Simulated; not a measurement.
Two members of one family (Same ligands, another metal), computed with an electronic-structure code in the gas phase; def2 core potentials for Ce, no spin–orbit coupling. HOMO and LUMO are taken over both spins. With an open 4f shell the SCF may have ended above the lowest state. Names give formal oxidation states. The structures are stationary points that may keep the symmetry of their start.

First: Ti(fmdH)3 (doublet, charge 0, r2SCAN-D4/def2-SVP geometry).

```xyz
19

Ti    0.1480    0.1541    0.0787
N    -1.0478   -0.5582   -1.5318
C    -1.4964   -1.5656   -0.7999
N    -1.0106   -1.5965    0.4321
H    -1.3750   -0.5017   -2.4899
H    -2.2166   -2.3165   -1.1830
H    -1.3413   -2.3363    1.0400
N     0.4226    2.0860   -0.6407
C    -0.7571    2.4573   -0.1425
N    -1.2961    1.6174    0.7177
H     0.8369    2.6998   -1.3331
H    -1.2682    3.3863   -0.4744
H    -2.2583    1.8117    0.9777
N     1.9524   -0.9329   -0.3667
C     2.2194   -0.9288    0.9236
N     1.4804   -0.0953    1.6562
H     2.3939   -1.6731   -0.9045
H     2.9697   -1.6062    1.3832
H     1.6442   -0.1014    2.6573
```

| level | HOMO (eV) | LUMO (eV) | gap (eV) |
| --- | --- | --- | --- |
| PBE-D4/def2-SVP | -2.28 | -1.72 | 0.55 |
| PBE-D4/def2-TZVP | -2.51 | -1.97 | 0.54 |
| r2SCAN-D4/def2-TZVP | -2.87 | -1.77 | 1.10 |
| PBE0-D4/def2-SVP | -4.35 | -0.46 | 3.90 |
| PBE0-D4/def2-TZVP | -4.46 | -0.63 | 3.83 |

Metal–donor distances: 6 × N 2.08 to 2.15 Å.

Second: Ce(fmdH)3 (doublet, charge 0, r2SCAN-D4/def2-SVP geometry).

```csv
atom,x (Å),y (Å),z (Å)
Ce1,0.0046,-0.0001,-0.0074
N2,0.4264,1.4400,-1.9865
C3,0.1755,2.5555,-1.3134
N4,-0.1591,2.4778,-0.0319
H5,0.6717,1.5979,-2.9595
H6,0.2435,3.5440,-1.8188
H7,-0.3317,3.3796,0.3999
N8,1.6139,-1.8625,-0.3505
C9,2.3924,-1.4629,0.6479
N10,2.0656,-0.3726,1.3279
H11,1.9417,-2.7062,-0.8107
H12,3.3082,-2.0371,0.9108
H13,2.7164,-0.1465,2.0731
N14,-2.1588,-1.0716,-0.5937
C15,-2.5682,-1.0914,0.6679
N16,-1.7731,-0.6117,1.6150
H17,-2.8324,-1.4593,-1.2471
H18,-3.5667,-1.5064,0.9287
H19,-2.1699,-0.6664,2.5482
```

Problem. What does the change do? Estimate second minus first.

Solution. 
| level | Δ HOMO (eV) | Δ LUMO (eV) | Δ gap (eV) |
| --- | --- | --- | --- |
| PBE-D4/def2-SVP | -0.02 | 0.08 | 0.10 |
| PBE-D4/def2-TZVP | -0.10 | 0.02 | 0.12 |
| r2SCAN-D4/def2-TZVP | 0.16 | 0.39 | 0.23 |
| PBE0-D4/def2-SVP | -0.79 | 0.94 | 1.73 |
| PBE0-D4/def2-TZVP | -0.95 | 0.88 | 1.84 |

Metal–donor distances: 6 × N 2.48 Å.

Wall times with 19 atoms in the input: PBE-D4/def2-TZVP single point (3 runs), 6.5 s to 1.9 min each; PBE-D4/def2-SVP single point (2 runs), 7 to 43 s each; PBE0-D4/def2-SVP single point (2 runs), 12 to 73 s each; PBE0-D4/def2-TZVP single point (3 runs), 12 s to 2.7 min each; r2SCAN-D4/def2-TZVP single point (2 runs), 28 s to 3.2 min each; r2SCAN-D4/def2-SVP relaxation (2 runs), 81 s to 12 min each. They ran on 4 threads of Arm Neoverse V1 or Arm Neoverse V2. Launch command: `dft run in.yaml --threads 4 --pin off --events-out ev --progress --plain --max-ram 6963MiB`. This isn't a like-for-like benchmark. The hosts were shared, so the times are rough. The program was a development build.
